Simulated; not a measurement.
CF₂I, charge +1, singlet, geometry from GFN2-xTB (a state made from the parent by changing its charge) (all electrons, no relativity); R2SCAN/STO-3G.

The program was given this input:
Input:
```yaml
crystal:
  periodic: [false, false, false]
  atoms:
    - {symbol: F, position_ang: [-1.93329424, -1.01662280, -0.00233973]}
    - {symbol: C, position_ang: [-1.22830140, 0.02741489, -0.00872075]}
    - {symbol: F, position_ang: [-1.88585171, 1.10186364, -0.02477562]}
    - {symbol: I, position_ang: [0.78758721, -0.01757843, 0.00559175]}
basis:
  gaussian:
    orbitals: STO-3G
hamiltonian:
  xc: r2scan
total_charge: 1
accuracy: high
```

What the program printed (banner, timings and long lists left out):

```
Functional definition: r2SCAN
639 factors; integrals over basis functions are off by at most 3.9e-8 eV
mean field evaluation 1: about -192848.9229 eV, gradient 2.4e1 eV
mean field evaluation 2: about -192845.4749 eV, gradient 4.4e1 eV
mean field evaluation 4: about -192850.5608 eV, gradient 1.6e0 eV
mean field evaluation 8: about -192850.4648 eV, gradient 4.2e-2 eV
mean field evaluation 16: about -192850.4648 eV, gradient 1.1e-7 eV
mean field -192850.46476824 eV, -7087.1238614930 hartree, gradient 1.4e-8 eV, S^2 0.000000; 0 other end points of the search recorded, 0 dependent functions left out
reference -192850.46476847 eV, -7087.1238615014 hartree; 38, 38 occupied and 4, 4 virtual orbitals, 639 factors
Total energy: -192850.46476847 eV, -7087.1238615014 hartree
```
